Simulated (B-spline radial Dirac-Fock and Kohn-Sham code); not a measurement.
# Atomic nobelium: differential elastic cross section for positrons at 441 eV

Calculated with a B-spline atomic structure program, using relativistic (Dirac) partial waves in the static field of the Dirac-Fock atom, without polarisation or absorption potentials.

Input of the calculation (task.json; shells as n, l, electrons):

```json
{"items": [{
  "Z": 102,
  "q": 0,
  "cfg": [[1, 0, 2], [2, 0, 2], [2, 1, 6], [3, 0, 2], [3, 1, 6], [3, 2, 10], [4, 0, 2], [4, 1, 6], [4, 2, 10], [4, 3, 14], [5, 0, 2], [5, 1, 6], [5, 2, 10], [5, 3, 14], [6, 0, 2], [6, 1, 6], [7, 0, 2]],
  "A": 259,
  "rrms": 5.8989,
  "do": "elastic",
  "energies": [[441.0, 1]],
  "theta": [0, 10, 20, 30, 40, 50, 60, 70, 80, 90, 100, 110, 120, 130, 140, 150, 160, 170, 180]
}]}
```

Launch: `python xray2_run.py task.json out`

```csv
θ (°),dσ/dΩ (Å²/sr)
0,51.0
10,8.65
20,1.40
30,0.458
40,0.236
50,0.141
60,0.0928
70,0.0656
80,0.0491
90,0.0384
100,0.0312
110,0.0262
120,0.0227
130,0.0201
140,0.0183
150,0.0170
160,0.0161
170,0.0156
180,0.0155
```

The total elastic cross section is 4.11 Å², the first transport cross section 0.540 Å² and the second, weighted with (3/2) sin²θ, 0.933 Å². The mean deflection is ⟨1 − cos θ⟩ = 0.131, and 3.7 % of the collisions scatter beyond 90°.
